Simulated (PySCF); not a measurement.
Mean polarisability (bohr³) of eight halogen compounds: PBE beside CAM-B3LYP, computed with PySCF for isolated molecules in the bases named; differences from unrounded values. The eight are the first of their class met in an unordered collection, after screening for sound electronic states; none was chosen by its value. Each molecule has one DFT geometry for both levels.

```
molecule                                                               basis  CAM-B3LYP
-----------------------------------------------------------------  ---------  ---------
2-fluorocyclopenta-1,3-diene (C₅H₅F), SMILES C1=CC(=CC1)F          def2-TZVP       54.6
C5H5Cl, SMILES C(#C/C=C\Cl)C                                       def2-TZVP       74.7
C₅H₇F, SMILES C=C1CC[C@@H]1F                                       def2-TZVP       58.4
1-bromo-1,1-dichloroethane (C₂H₃BrCl₂), SMILES CC(Cl)(Cl)Br        def2-TZVP       68.3
3-bromo-1,1-difluoropropa-1,2-diene (C₃HBrF₂), SMILES FC(F)=C=CBr  def2-TZVP       59.9
Se(F)(NMe2) (C2H6FNSe), SMILES CN(C)[Se]F                          def2-TZVP       58.2
(1E)-1-bromobuta-1,3-diene (C4H5Br), SMILES C(=C\Br)/C=C           def2-TZVP       75.6
1-chloro-2-methylprop-1-ene (C₄H₇Cl), SMILES CC(=CCl)C             def2-TZVP       62.1
```

**Question.** Estimate the PBE values and say how PBE differs from CAM-B3LYP over the set. (An estimate is asked for; the answer gives what the named calculation found.)

**Answer.** 
```csv
molecule,PBE,difference
"2-fluorocyclopenta-1,3-diene (C₅H₅F), SMILES C1=CC(=CC1)F",56.3,1.7
"C5H5Cl, SMILES C(#C/C=C\Cl)C",78.2,3.4
"C₅H₇F, SMILES C=C1CC[C@@H]1F",60.5,2.1
"1-bromo-1,1-dichloroethane (C₂H₃BrCl₂), SMILES CC(Cl)(Cl)Br",71.2,2.9
"3-bromo-1,1-difluoropropa-1,2-diene (C₃HBrF₂), SMILES FC(F)=C=CBr",62.6,2.7
"Se(F)(NMe2) (C2H6FNSe), SMILES CN(C)[Se]F",61.5,3.3
"(1E)-1-bromobuta-1,3-diene (C4H5Br), SMILES C(=C\Br)/C=C",78.8,3.3
"1-chloro-2-methylprop-1-ene (C₄H₇Cl), SMILES CC(=CCl)C",64.5,2.4
```
PBE lies below CAM-B3LYP in 0 and above it in 8 of the eight; the mean signed difference is 2.7 and the largest 3.4 bohr³.
